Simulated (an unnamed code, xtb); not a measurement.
PBE against PBE0 for Ge(Me)3Cl (SMILES [CH3][Ge]([CH3])([CH3])[Cl]), multiplicity 1. Each level is taken at its own relaxed geometries (xtb for GFN2-xTB; the unnamed code for the rest; where no basis is named, def2-TZVP; DFT functionals carry a dispersion term only where D3 is named).

The structure compared is the lowest at PBE0 among those that both levels reach and that pass the checks made (modes over 15 cm⁻¹, clear bonding, no singlet with degenerate open orbitals and, where defined, T1 under 0.022 for singlets or 0.03 for open shells and <S²> within 0.1 of the pure value). Its geometry at PBE0:

```xyz
14

C     -1.6421     0.8564     0.3140
Ge     0.0282     0.1117    -0.3536
C      1.5889     0.8285     0.5630
C      0.0154    -1.8345    -0.4036
Cl     0.1937     0.7675    -2.4303
H     -1.7927     0.5680     1.3568
H     -1.6202     1.9448     0.2498
H     -2.4808     0.4877    -0.2775
H      1.5740     0.5371     1.6157
H      1.5949     1.9172     0.4996
H      2.5019     0.4463     0.1052
H     -0.8319    -2.1897    -0.9911
H      0.9355    -2.2047    -0.8571
H     -0.0648    -2.2363     0.6090
```
Charge 0, spin multiplicity 1.

| quantity | GFN2-xTB | PBE | PBE0 | PBE − PBE0 |
|---|---|---|---|---|
| mean Cl–Ge bond (Å) | 2.133 | 2.205 | 2.184 | +0.021 |
| mean C–Ge bond (Å) | 1.993 | 1.964 | 1.947 | +0.017 |
| mean C–H bond (Å) | 1.086 | 1.098 | 1.091 | +0.007 |
| highest mode (cm⁻¹) | 3035 | 3083 | 3162 | -79 |
| harmonic zero-point energy (kcal/mol) | 68.02 | 67.82 | 69.81 | -1.99 |

The ab initio and DFT runs are restricted. Only some starts were tried; other isomers or loose complexes may lie lower. Modes are matched by rank, not by symmetry. 

PBE0 is itself an approximate functional, so these are differences between two approximations. Differences are taken before rounding.
Bonds are judged by distance (1.2 times the sum of covalent radii, 1.32 for bridging hydrogen, 1.5 where pieces are held stiffly; atoms across a flat four-ring of two O, N, S or halogen bridges, and doubly bridged s-block atoms, are not joined).
